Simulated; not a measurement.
Reaction (cleavage of the Sn–Si bond): `C[Si](F)(F)[SnH3]` + `N=C=O` → `O=C=[N][SnH3]` + `C[SiH](F)F`

Computed with an electronic-structure code on PBE0-D4/def2-TZVP structures; ΔE is electronic, products minus reactants. CCSD(T)/CBS is the MP2 limit (def2-TZVPP, def2-QZVPP) plus CCSD(T) − MP2 in def2-TZVPP, frozen cores. This one scheme is used for every species. def2 core potentials past Kr. For Sn outer-core shells are correlated without core-valence functions, which leaves a few kJ/mol of doubt a bond. Each species was taken in one conformer, which may not be the lowest.

`C[Si](F)(F)[SnH3]`:

```xyz
11

C    -1.767   -0.545    0.066
Si    0.010   -0.763   -0.388
F     0.543   -2.116    0.275
F     0.108   -0.982   -1.968
Sn    1.606    1.141    0.266
H    -1.878   -0.440    1.148
H    -2.348   -1.412   -0.259
H    -2.180    0.347   -0.410
H     1.593    1.367    1.959
H     3.202    0.801   -0.225
H     1.110    2.603   -0.463
```

`N=C=O`:

```xyz
4

N     0.730   -0.140   -0.185
C    -0.390    0.295   -0.053
O    -1.426    0.816   -0.014
H     1.086   -0.971    0.252
```

`O=C=[N][SnH3]`:

```xyz
7

O     2.041   -0.249    2.243
C     1.433    0.058    1.293
N     0.860    0.423    0.305
Sn   -0.801    0.007   -0.770
H    -1.478    1.524   -1.122
H    -0.251   -0.805   -2.158
H    -1.804   -0.959    0.208
```

`C[SiH](F)F`:

```xyz
8

C    -0.347    0.865    0.328
Si    0.253   -0.757   -0.298
F     0.903   -1.588    0.892
F     1.398   -0.529   -1.378
H     0.472    1.436    0.772
H    -1.118    0.722    1.089
H    -0.776    1.456   -0.485
H    -0.785   -1.605   -0.920
```

| level | ΔE (kcal/mol) |
| --- | --- |
| MP2/def2-TZVPP | -11.1 |
| SCS-MP2/def2-QZVPP | -12.1 |

(1) What does CCSD(T)/CBS give? (Best estimate.)

Largest T1 diagnostic among the species: 0.018.

## Answers

(1) The program gave: -9.0 kcal/mol. The listed levels differ from it by -2.1, -3.1 kcal/mol.

From PBE to PBE0 (25 % exact exchange), in def2-TZVPP and without D4, ΔE moves by −2.1 kcal/mol. The D4 term adds +1.0 kcal/mol with B3LYP and +0.6 kcal/mol with PBE0; it sums over pairs of atoms, weighted by their polarisabilities, and B3LYP, whose exchange is more repulsive, gets the larger term. In def2-TZVPP, CCSD(T) changes the Hartree–Fock value by +6.0 kcal/mol (the triples alone add +0.6 kcal/mol) and MP2 changes it by +4.9 kcal/mol.

B3LYP here is the variant with VWN-RPA as its local correlation; programs differ in this.

CCSD(T)/CBS has its own doubt, a few kJ/mol and more with outer-core shells, so smaller differences from it don't rank the levels.

Wall times of runs on species here (4 to 11 atoms): PBE0-D4/def2-TZVPP single point (4 runs), 1.1 to 5.5 s each on 2 to 4 threads; MP2/def2-QZVPP single point (3 runs), 3.3 to 13 s each on 2 to 4 threads, plus one NVIDIA H100 GPU for one of the runs; CCSD(T)/def2-TZVPP single point (4 runs), 3.2 to 46 s each on 2 to 4 threads, plus one NVIDIA H100 GPU for 2 of the runs; PBE0-D4/def2-TZVP relaxation (4 runs), 13 to 25 s each on 2 to 4 threads, plus one NVIDIA H100 GPU for one of the runs; CCSD(T)/def2-QZVPP single point, 28 s on 2 threads; PBE0-D4/def2-TZVP vibrational analysis (3 runs), 16 s to 2.1 min each on 2 to 4 threads. They ran on AMD EPYC 7R13 or Arm Neoverse V2 (where recorded). Some hosts and some GPUs were shared with other jobs. The program was a development build.
